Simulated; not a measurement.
Trial structure: SnH4, start shape: trigonal monopyramidal.

```xyz
5

Sn     0.0000     0.0000    -0.3274
H      0.0000     0.0000     1.3094
H      1.6368     0.0000    -0.3274
H     -0.8184     1.4175    -0.3274
H     -0.8184    -1.4175    -0.3274
```
Charge 0, spin multiplicity 1.

Method: Hartree-Fock/def2-TZVP with def2 ECPs, restricted.

After 6 energy evaluations the energy has fallen by 26.8 kcal/mol and the intended bonds are there, in a shape that is tetrahedral. The end point (Td): minimum.

Final geometry:
Distances (Å): Sn1–H2 1.706, Sn1–H3 1.706, Sn1–H4 1.706, Sn1–H5 1.706; angles (°): H2–Sn1–H3 109.5, H2–Sn1–H4 109.5, H2–Sn1–H5 109.5, H3–Sn1–H4 109.5, H3–Sn1–H5 109.5, H4–Sn1–H5 109.5.

Bonds are judged by distance (1.2 times the sum of covalent radii, 1.32 for bridging hydrogen, 1.5 where pieces are held stiffly; atoms across a flat four-ring of two O, N, S or halogen bridges, and doubly bridged s-block atoms, are not joined).
